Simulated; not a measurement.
The structure below was handed to an optimiser as a first guess. GeH3(tBu) (intended: bonds 3 C–C, 1 C–Ge, 9 C–H, 3 Ge–H), positions of Ge1 and C5 exchanged.

```xyz
17

Ge    -1.4136    -0.0169    -0.7037
C     -0.0566    -0.1348    -0.0179
C     -0.2348    -0.7688     1.3577
C      0.8754    -0.9963    -0.8630
C      0.7383     1.6931     0.1969
H      1.9698     1.6737     1.0474
H      1.1264     2.3002    -1.1205
H     -0.2225     2.6431     0.8455
H     -0.6612    -1.7700     1.2663
H      0.7230    -0.8522     1.8699
H     -0.9045    -0.1683     1.9724
H      1.8484    -1.0943    -0.3819
H      1.0229    -0.5521    -1.8482
H      0.4590    -1.9948    -0.9971
H     -1.3085     0.4175    -1.6990
H     -2.0828     0.6192    -0.1198
H     -1.8786    -0.9984    -0.8051
```
Charge 0, spin multiplicity 3 (a triplet; the ground state of the intact molecule is a closed-shell singlet).

The numbers are results of PBE0/def2-TZVP, unrestricted, not measurements.

Convergence was not reached. Cause: geometry relaxation did not converge after 150 steps: max|allowed force component| = 8.14e-2 eV/Å (threshold 4.0e-3). The intended molecule was not recovered: the last geometry holds two separate fragments, CH3 and (CH3)2C–GeH3, which were still moving against each other.

It made 150 energy evaluations.
